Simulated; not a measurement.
A set of 12 reactions (group exchange), with CCSD(T)/CBS values in kJ/mol:

| reaction | ΔE |
| --- | --- |
| `[AlH2][B]([SiH3])[SiH3]` + `C=C[SiH2]O` → `C=[C]([AlH2])[SiH2]O` + `[SiH3]B[SiH3]` | -14.4 |
| `FBC[SiH3]` + `[CH3][InH][Cl]` → `[CH3][In]([SiH3])[Cl]` + `CBF` | -28.9 |
| `[F][In-]1([Cl])[O]C=CC=[O+]1` + `C#N` → `N#[C][In]([F])[Cl]` + `O=C/C=C\O` | 118.2 |
| `F[BH][AlH2]` + `CCF` → `CC(F)[BH][AlH2]` + H–F | 103.4 |
| `[BH2][GeH2][CH3]` + `B[SiH2]F` → `B[SiH](B)F` + `[CH3][GeH3]` | 5.3 |
| `C=C[Si@@H](O)[Si@@H](O)F` + `O[SiH3]` → `C=C[SiH](O)[SiH2]O` + `O[SiH2]F` | -3.0 |
| `C=C(O)F` + `BCCl` → `BC(Cl)C(=C)F` + H₂O | -39.6 |
| `O[SiH2][SiH2]CCl` + `C=COC` → `C=COCCCl` + `O[SiH2][SiH3]` | 14.6 |
| `CB1C=C1` + BH₃ → `BB1C=C1` + CH₄ | -17.2 |
| `OC[SiH2][SiH2]O` + `CCl` → `O[SiH2][SiH2]CCl` + CH₃OH | -9.1 |
| `N[Si](N)(Cl)Cl` + `CCNC` → `C[Si](N)(Cl)Cl` + `CCNN` | 156.2 |
| `N[Si](N)(Cl)Cl` + `N[SiH](Cl)Cl` → `N[Si](Cl)(Cl)[Si](N)(Cl)Cl` + NH₃ | 79.7 |

Gas-phase electronic energies from the program, PBE0-D4/def2-TZVP geometries. CCSD(T)/CBS adds triple-zeta CCSD(T) − MP2 to the extrapolated MP2 energy (def2 sets, frozen cores). This one scheme is used for every species. Functionals use def2-TZVPP. B3LYP here is the variant with VWN-RPA as its local correlation; programs differ in this. def2 core potentials past Kr. For Ge, In outer-core shells are correlated without core-valence functions, which leaves a few kJ/mol of doubt a bond. Scalar relativity is left out up to krypton. Each species was taken in one conformer, which may not be the lowest. Close contacts that the SMILES don't draw, and that count in the energies: Al···F 2.07 Å in `CC(F)[BH][AlH2]`; Cl···B 2.12 Å in `BC(Cl)C(=C)F`.

Task: Give the mean, mean absolute and largest difference (level minus CCSD(T)/CBS, kJ/mol) for: PBE-D4, r2SCAN-D4, PBE0-D4, B3LYP-D4, PBE, r2SCAN, PBE0, B3LYP, CCSD/def2-TZVPP, CCSD(T)/def2-TZVPP, HF/def2-QZVPP, MP2/def2-QZVPP, HF/CBS(def2), MP2/CBS(def2). (Best estimate.)

Result: the program gave:
```json
{"level": "PBE-D4", "mean": "-6.2", "mean absolute": "10.2", "largest": "-26.5"}
{"level": "r2SCAN-D4", "mean": "-1.4", "mean absolute": "4.9", "largest": "-11.5"}
{"level": "PBE0-D4", "mean": "-2.8", "mean absolute": "7.0", "largest": "-17.7"}
{"level": "B3LYP-D4", "mean": "-0.3", "mean absolute": "5.8", "largest": "13.4"}
{"level": "PBE", "mean": "-4.8", "mean absolute": "11.1", "largest": "-33.1"}
{"level": "r2SCAN", "mean": "-0.9", "mean absolute": "5.2", "largest": "-11.7"}
{"level": "PBE0", "mean": "-1.5", "mean absolute": "7.9", "largest": "-23.8"}
{"level": "B3LYP", "mean": "1.9", "mean absolute": "8.9", "largest": "24.0"}
{"level": "CCSD/def2-TZVPP", "mean": "2.0", "mean absolute": "4.3", "largest": "11.7"}
{"level": "CCSD(T)/def2-TZVPP", "mean": "-0.2", "mean absolute": "2.7", "largest": "-10.9"}
{"level": "HF/def2-QZVPP", "mean": "12.7", "mean absolute": "15.8", "largest": "51.2"}
{"level": "MP2/def2-QZVPP", "mean": "-0.2", "mean absolute": "3.7", "largest": "-8.3"}
{"level": "HF/CBS(def2)", "mean": "12.7", "mean absolute": "15.8", "largest": "51.2"}
{"level": "MP2/CBS(def2)", "mean": "-0.3", "mean absolute": "3.5", "largest": "-8.4"}
```

The largest T1 diagnostic in the set is 0.018, for `O=C/C=C\O` (customary mark 0.02).

CCSD(T)/CBS is a level of theory with its own doubt, and the functionals carry their triple-zeta basis error, so these figures describe this set and don't rank the functionals.

Wall-clock times of runs on species here (2 to 14 atoms): PBE-D4/def2-TZVPP single point (46 runs), 0.2 to 16 s each on 2 to 4 threads, plus one NVIDIA H100 GPU for 5 of the runs; B3LYP-D4/def2-TZVPP single point (46 runs), 0.25 to 29 s each on 2 to 4 threads, plus one NVIDIA H100 GPU for 5 of the runs; r2SCAN-D4/def2-TZVPP single point (46 runs), 0.45 to 28 s each on 2 to 4 threads, plus one NVIDIA H100 GPU for 5 of the runs; MP2/def2-QZVPP single point (37 runs), 4.3 s to 1.7 min each on 2 to 4 threads, plus one NVIDIA H100 GPU for 5 of the runs; PBE0-D4/def2-TZVP relaxation (46 runs), 0.76 s to 2.8 min each on 2 to 4 threads, plus one NVIDIA H100 GPU for 5 of the runs; PBE0-D4/def2-TZVP vibrational analysis (40 runs), 0.8 s to 7 min each on 2 to 4 threads, plus one NVIDIA H100 GPU for one of the runs. They ran on various AMD EPYC, Arm Neoverse and Intel Xeon processors (where recorded). Some hosts and some GPUs were shared with other jobs. The program was a development build.
